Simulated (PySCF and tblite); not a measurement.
Results of a calculation; reference values are marked as such.
Conformer ensemble of C₆H₄OS₃, numbered as in [OH:1][c:2]1[cH:3][s:4][c:5]2[s:6][c:7]([SH:8])[cH:9][c:10]12

Search: ETKDG and KDG, MMFF94s, GFN2-xTB, 90 starts; geometries at GFN2-xTB. Energies: PBE0-D3(BJ)/pcSseg-1, with GFN2-xTB thermal terms (modes under about 100 cm⁻¹ blended into free rotors). Symmetry numbers and mirror images are counted. Conformers within 2.5 kcal/mol (GFN2-xTB free energy) were kept, 4 at most. GIAO shieldings: PBE0/pcSseg-1. Shifts are against TMS (¹H), TMS (¹³C) at the same level. Codes: tblite and PySCF.

Torsions listed: H1–O1–C2–C3, S6–C7–S8–H8.

| conformer | shape | symmetry | E(GFN2) kcal/mol | E(DFT) kcal/mol | G(298.15 K) kcal/mol | weight % | dipole D |
| --- | --- | --- | --- | --- | --- | --- | --- |
| 1 | 0°, 0° | Cs | 0.00 | 0.00 | 0.00 | 58.0 | 1.48 |
| 2 | 0°, 180° | Cs | 0.23 | 0.30 | 0.46 | 26.8 | 2.50 |
| 3 | 180°, 0° | Cs | 0.26 | 1.06 | 0.97 | 11.2 | 1.35 |
| 4 | 180°, 180° | Cs | 1.02 | 1.62 | 1.58 | 4.0 | 2.33 |

Weights (%) against temperature:

```json
{"T (K)": "250", "1": "62.8", "2": "26.0", "3": "8.7", "4": "2.6", "S(mix) cal/mol/K": "1.89"}
{"T (K)": "298.15", "1": "58.0", "2": "26.8", "3": "11.2", "4": "4.0", "S(mix) cal/mol/K": "2.07"}
{"T (K)": "350", "1": "53.8", "2": "27.1", "3": "13.5", "4": "5.5", "S(mix) cal/mol/K": "2.22"}
```

Averaged shifts at 298.15 K. ¹H: 6.97 (H9, 1H), 5.91 (H3, 1H) ppm. ¹³C: 151.9 (C2), 144.4 (C5), 143.8 (C7), 141.1 (C10), 118.9 (C9), 105.9 (C3) ppm.

Coordinates of conformer 1 (Å):

```xyz
14

O    -1.980    0.541   -1.671
C    -1.563    0.024   -0.491
C    -2.348   -0.546    0.461
S    -1.466   -1.102    1.852
C    -0.005   -0.551    1.129
S     1.644   -0.567    1.627
C     2.090    0.225    0.124
S     3.768    0.619   -0.214
C     1.032    0.475   -0.689
C    -0.186    0.030   -0.116
H    -2.936    0.450   -1.752
H    -3.412   -0.682    0.441
H     4.251    0.133    0.927
H     1.109    0.952   -1.648
```

Coordinates of conformer 2 (Å):

```xyz
14

O    -1.480    2.015    0.116
C    -1.377    0.685    0.354
C    -2.373   -0.139    0.775
S    -1.872   -1.792    0.975
C    -0.283   -1.360    0.478
S     1.181   -2.249    0.277
C     1.985   -0.774   -0.223
S     3.686   -0.858   -0.646
C     1.173    0.315   -0.231
C    -0.146   -0.015    0.175
H    -2.382    2.310    0.290
H    -3.392    0.119    0.988
H     3.796    0.439   -0.928
H     1.483    1.305   -0.508
```

The minima are those of GFN2-xTB; planar forms about aryl–S or allylic bonds may be saddles in DFT. Other tautomers (keto forms of OH, thione forms of SH) aren't considered and may dominate. H on N, O and S are left out: they exchange, and hydrogen bonds move them by several ppm. Shifts are unscaled: against experiment ¹³C can be off by 15 ppm or more and ¹H by 0.8 ppm.

Search and properties took 2.1 min on 1 thread of AMD EPYC 7B13, on a host shared with other jobs (rough), launched as `OMP_NUM_THREADS=1 python ens_run.py task.json out`.
